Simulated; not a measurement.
# Nudged elastic band run: Si₁₆Ge

Input:

```yaml
crystal:
  lattice:
    - [0.0, 5.43, 5.43]
    - [5.43, 0.0, 5.43]
    - [5.43, 5.43, 0.0]
  atoms:
    - { symbol: Si, position: [0.00025536, 0.00010661, -0.00032504] }
    - { symbol: Si, position: [0.12469089, 0.12442711, 0.12364713] }
    - { symbol: Si, position: [0.00487294, 0.00455827, 0.49506772] }
    - { symbol: Si, position: [0.12459628, 0.12435732, 0.62695835] }
    - { symbol: Si, position: [0.005075, 0.49577066, 0.00362595] }
    - { symbol: Si, position: [0.12480318, 0.62736874, 0.12364999] }
    - { symbol: Si, position: [0.00500764, 0.49570905, 0.49501879] }
    - { symbol: Si, position: [0.13711075, 0.62122134, 0.62056301] }
    - { symbol: Si, position: [0.49605646, 0.00474053, 0.00359614] }
    - { symbol: Si, position: [0.62751434, 0.12460068, 0.12365287] }
    - { symbol: Si, position: [0.49592517, 0.00475083, 0.49500488] }
    - { symbol: Si, position: [0.62153641, 0.13672417, 0.62050711] }
    - { symbol: Si, position: [0.49623889, 0.49603788, 0.00350479] }
    - { symbol: Si, position: [0.6220441, 0.62167978, 0.13522868] }
    - { symbol: Si, position: [0.50082117, 0.50042906, 0.49889821] }
    - { symbol: Si, position: [0.62185528, 0.62167016, 0.62031356] }
    - { symbol: Ge, position: [0.75084544, 0.7504401, 0.74886515] }
basis:
  ecutwfc: 420.0
kpoints:
  mp_grid: { grid: [2, 2, 2] }
hamiltonian:
  xc: pbesol
  pseudopotentials: { kind: paw, paw: { folder: soft_1 } }
scf:
  occupations: { method: fermi_dirac, width: 0.02 }
  lower_state_search: "off"
neb:
  images: 5
  f_tol: 0.05
  initial_path: idpp
  max_iterations: 34
  spring: 2.0
  final_atoms:
    - { symbol: Si, position: [-0.0112267, 0.00374346, 0.00374149] }
    - { symbol: Si, position: [0.12058467, 0.12954838, 0.12954497] }
    - { symbol: Si, position: [0.00083061, -0.0022988, 0.50089381] }
    - { symbol: Si, position: [0.12064346, 0.12942917, 0.62071732] }
    - { symbol: Si, position: [0.00082915, 0.50089711, -0.00229896] }
    - { symbol: Si, position: [0.12064475, 0.62072425, 0.12942332] }
    - { symbol: Si, position: [0.00072524, 0.50079665, 0.50079163] }
    - { symbol: Si, position: [0.12501006, 0.62502501, 0.62502394] }
    - { symbol: Si, position: [0.50404797, 0.00402899, 0.00402986] }
    - { symbol: Si, position: [0.62511045, 0.12538201, 0.12536236] }
    - { symbol: Si, position: [0.50366021, 0.00369186, 0.48900547] }
    - { symbol: Si, position: [0.6294831, 0.12952902, 0.62066229] }
    - { symbol: Si, position: [0.50365586, 0.48902345, 0.00368547] }
    - { symbol: Si, position: [0.62948159, 0.6206684, 0.12952404] }
    - { symbol: Si, position: [0.49770109, 0.50087701, 0.5008722] }
    - { symbol: Si, position: [0.62934748, 0.62074183, 0.62073613] }
    - { symbol: Ge, position: [0.37518421, 0.87557835, 0.87555023] }
  order_check: true
```

Command:

```bash
$ dft run input.yaml --threads 1 --pin off --max-ram 3072MiB --backend cpu --events-out ev --progress --plain --runs-dir out
```

Output, in part (warnings, iteration lines):

```
NEB end point (image 0): max|allowed force component| = 2.731e-3 eV/Å (the criterion of neb.relax_end_points is 1.000e-2)
NEB end point (image 6): max|allowed force component| = 1.563e-2 eV/Å (the criterion of neb.relax_end_points is 1.000e-2)
NEB iter   1: max|band force component| = 2.712e0 eV/Å  barrier→ = 1.2198 eV  barrier← = 1.2197 eV  Δτ_max = 0.1717 Å  (61 SCF iters)
NEB iter   2: max|band force component| = 9.253e-1 eV/Å  barrier→ = 0.5793 eV  barrier← = 0.5793 eV  Δτ_max = 0.1920 Å  (38 SCF iters)
NEB iter   3: max|band force component| = 3.505e-1 eV/Å  barrier→ = 0.3815 eV  barrier← = 0.3814 eV  CI = image 3  Δτ_max = 0.1972 Å  (37 SCF iters)
NEB iter   4: max|band force component| = 6.264e-1 eV/Å  barrier→ = 0.4465 eV  barrier← = 0.4464 eV  CI = image 4  Δτ_max = 0.0985 Å  (37 SCF iters)
NEB iter   5: max|band force component| = 7.609e-1 eV/Å  barrier→ = 0.4241 eV  barrier← = 0.4240 eV  CI = image 4  Δτ_max = 0.2000 Å  (33 SCF iters)
NEB iter   6: max|band force component| = 4.917e-1 eV/Å  barrier→ = 0.3241 eV  barrier← = 0.3240 eV  CI = image 3  Δτ_max = 0.1962 Å  (31 SCF iters)
NEB iter   7: max|band force component| = 2.465e-1 eV/Å  barrier→ = 0.3373 eV  barrier← = 0.3372 eV  CI = image 3  Δτ_max = 0.1972 Å  (32 SCF iters)
NEB iter   8: max|band force component| = 5.287e-1 eV/Å  barrier→ = 0.4095 eV  barrier← = 0.4094 eV  CI = image 2  Δτ_max = 0.1014 Å  (34 SCF iters)
NEB iter   9: max|band force component| = 1.961e-1 eV/Å  barrier→ = 0.3328 eV  barrier← = 0.3327 eV  CI = image 2  Δτ_max = 0.1395 Å  (31 SCF iters)
NEB iter  10: max|band force component| = 9.859e-2 eV/Å  barrier→ = 0.3262 eV  barrier← = 0.3261 eV  CI = image 2  Δτ_max = 0.1755 Å  (29 SCF iters)
NEB iter  11: max|band force component| = 1.213e-1 eV/Å  barrier→ = 0.3267 eV  barrier← = 0.3266 eV  CI = image 2  Δτ_max = 0.0876 Å  (31 SCF iters)
NEB iter  12: max|band force component| = 3.488e-1 eV/Å  barrier→ = 0.3233 eV  barrier← = 0.3232 eV  CI = image 3  Δτ_max = 0.0889 Å  (31 SCF iters)
NEB iter  13: max|band force component| = 1.853e-1 eV/Å  barrier→ = 0.3306 eV  barrier← = 0.3305 eV  CI = image 2  Δτ_max = 0.0488 Å  (30 SCF iters)
NEB iter  14: max|band force component| = 6.175e-2 eV/Å  barrier→ = 0.3243 eV  barrier← = 0.3242 eV  CI = image 2  Δτ_max = 0.0396 Å  (28 SCF iters)
NEB iter  15: max|band force component| = 2.317e-2 eV/Å  barrier→ = 0.3233 eV  barrier← = 0.3232 eV  CI = image 2  Δτ_max = 0.0000 Å  (500 SCF iters)
```

The run converged. By the program's own check the climbing image is a first-order saddle point (lowest curvatures found: -0.21 and 0.34 eV/Å²). Limits of this set-up: coarse k mesh, PAW files made for another functional.

Final band (atoms are numbered from 1 in the order of the input):

| image | path coordinate (Å) | energy (eV) | Si8–Ge17 (Å) | Si1–Ge17 (Å) |
| --- | --- | --- | --- | --- |
| 0 | 0.00 | 0.00 | 2.42 | 4.70 |
| 1 | 0.73 | 0.17 | 2.49 | 4.09 |
| 2 | 1.46 | 0.32 | 2.82 | 3.34 |
| 3 | 1.95 | 0.32 | 3.32 | 2.82 |
| 4 | 2.45 | 0.29 | 3.84 | 2.55 |
| 5 | 2.95 | 0.08 | 4.29 | 2.46 |
| 6 | 3.45 | 0.00 | 4.70 | 2.42 |

Run time: 18 min on 1 thread of Arm Neoverse V1 (shared host), peak memory 0.91 GiB.
